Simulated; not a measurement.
Species: Th II. Configuration: [Rn] 6d1 7s2.

Calculated with a radial shooting solver on a logarithmic mesh with Libxc functionals: Dirac Kohn-Sham, PBE, spin-unpolarised, spherical densities, point nucleus; open shells fill j = l - 1/2 first.

Energy parts (eV):
part                       energy
total                  -722089.75
kinetic                 875919.51
electron-nucleus      -1855048.02
Hartree                 269537.32
exchange-correlation    -12498.56

Orbitals (lengths in bohr, moments of r in powers of bohr; <r^-3> diverges for s and p1/2):
\begin{tabular}{lrrrrr}
orbital & occ. & eigenvalue (eV) & <r> & <r^-3> & <1/r> \\ \hline
1s1/2 & 2 & -109824.2 & 0.01409 & - & 118.3 \\
2s1/2 & 2 & -20347.77 & 0.05842 & - & 29.75 \\
2p1/2 & 2 & -19601.97 & 0.04745 & - & 29.64 \\
2p3/2 & 4 & -16167.09 & 0.05741 & 32620 & 22.21 \\
3s1/2 & 2 & -5103.920 & 0.1520 & - & 10.84 \\
3p1/2 & 2 & -4766.309 & 0.1430 & - & 10.74 \\
3p3/2 & 4 & -3979.541 & 0.1610 & 8013 & 8.775 \\
3d3/2 & 4 & -3442.684 & 0.1390 & 1422 & 8.678 \\
3d5/2 & 6 & -3281.344 & 0.1443 & 1108 & 8.274 \\
4s1/2 & 2 & -1288.465 & 0.3314 & - & 4.639 \\
4p1/2 & 2 & -1137.624 & 0.3303 & - & 4.525 \\
4p3/2 & 4 & -934.8608 & 0.3663 & 2085 & 3.850 \\
4d3/2 & 4 & -693.9495 & 0.3643 & 345.1 & 3.667 \\
4d5/2 & 6 & -656.4712 & 0.3753 & 261.9 & 3.526 \\
4f5/2 & 6 & -340.5192 & 0.3676 & 63.47 & 3.248 \\
4f7/2 & 8 & -330.9650 & 0.3732 & 59.56 & 3.195 \\
5s1/2 & 2 & -289.2838 & 0.6980 & - & 2.037 \\
5p1/2 & 2 & -231.9499 & 0.7288 & - & 1.924 \\
5p3/2 & 4 & -185.5124 & 0.8078 & 475.9 & 1.677 \\
5d3/2 & 4 & -101.8304 & 0.9136 & 64.00 & 1.453 \\
5d5/2 & 6 & -94.9983 & 0.9419 & 47.97 & 1.401 \\
6s1/2 & 2 & -52.9253 & 1.534 & - & 0.8660 \\
6p1/2 & 2 & -36.3568 & 1.712 & - & 0.7681 \\
6p3/2 & 4 & -28.4153 & 1.929 & 79.16 & 0.6691 \\
6d3/2 & 1 & -9.8052 & 2.798 & 6.003 & 0.4565 \\
6d5/2 & 0 & -9.1776 & 2.913 & 4.368 & 0.4372 \\
7s1/2 & 2 & -10.0375 & 3.726 & - & 0.3390 \\
\end{tabular}

The highest occupied level is 6d3/2 at -9.805 eV. For comparison, the ionisation energy in NIST's Atomic Spectra Database is 12.1 eV (measured). In exact Kohn-Sham theory the highest level is minus the ionisation energy, but local and semilocal functionals leave it too shallow, through self-interaction and a potential that decays too fast; potentials with the right tail come closer. Summed over all electrons, <r^2> = 89.00 bohr^2, which gives a Langevin (diamagnetic) susceptibility term of -70.5 x 10^-6 cm^3/mol. The density falls to 0.001 e/bohr^3 at r = 5.09 bohr.

Beside tabulated values, note that spin-unpolarised runs miss the spin-polarisation part of the exchange energy of open shells.

Run time: the run behind this needed 0.33 s of wall time on one thread (processor not recorded).
